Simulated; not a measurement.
Gas-phase electronic energies from the program, PBE0-D4/def2-TZVP geometries. CCSD(T)/CBS is the MP2 limit (def2-TZVPP, def2-QZVPP) plus CCSD(T) − MP2 in def2-TZVPP, frozen cores. DFT in def2-TZVPP. B3LYP here is the variant with VWN-RPA as its local correlation; programs differ in this. def2 core potentials past Kr. For Se, Sn outer-core shells are correlated without core-valence functions, which leaves a few kJ/mol of doubt a bond. Scalar relativity is left out up to krypton. Each species was taken in one conformer, which may not be the lowest.

Reaction (redistribution): `[CH3][AlH][B](C)F` + `C[Se][SnH3]` → `[CH3][AlH][SnH3]` + `C[Se]B(C)F`

Question: Is it downhill or uphill in electronic energy at CCSD(T)/CBS, and by how much? (An estimate is asked.)

Answer: The calculation gave: Downhill: ΔE = -86.9 kJ/mol.

Question: What do these levels give: PBE0-D4, B3LYP-D4, ωB97X-V, ωB97M-V, PBE, PBE0, B3LYP, HF/def2-TZVPP, SCS-MP2/def2-TZVPP, CCSD/def2-TZVPP, CCSD(T)/def2-TZVPP, CCSD/CBS(def2)? (An estimate is asked.)

Answer: Computed: PBE0-D4 -89.9, B3LYP-D4 -84.1, ωB97X-V -83.7, ωB97M-V -86.7, PBE -88.3, PBE0 -88.9, B3LYP -82.3, HF/def2-TZVPP -75.1, SCS-MP2/def2-TZVPP -90.2, CCSD/def2-TZVPP -90.7, CCSD(T)/def2-TZVPP -92.5, CCSD/CBS(def2) -85.0 kJ/mol.

Largest T1 diagnostic among the species: 0.013.

In def2-TZVPP, CCSD(T) changes the Hartree–Fock value by −17.4 kJ/mol (the triples alone add −1.8 kJ/mol) and MP2 changes it by −22.0 kJ/mol.

Wall times of runs on species here (9 to 12 atoms): PBE0-D4/def2-TZVPP single point (4 runs), 2.6 to 6 s each; wB97M-V/def2-TZVPP single point (4 runs), 10 to 22 s each; MP2/def2-QZVPP single point (4 runs), 17 to 51 s each; PBE0-D4/def2-TZVP vibrational analysis (3 runs), 1.9 to 5.4 min each. They ran on 2 to 4 threads of Arm Neoverse V1 or Arm Neoverse V2 (where recorded). Some hosts were shared with other jobs. The program was a development build.
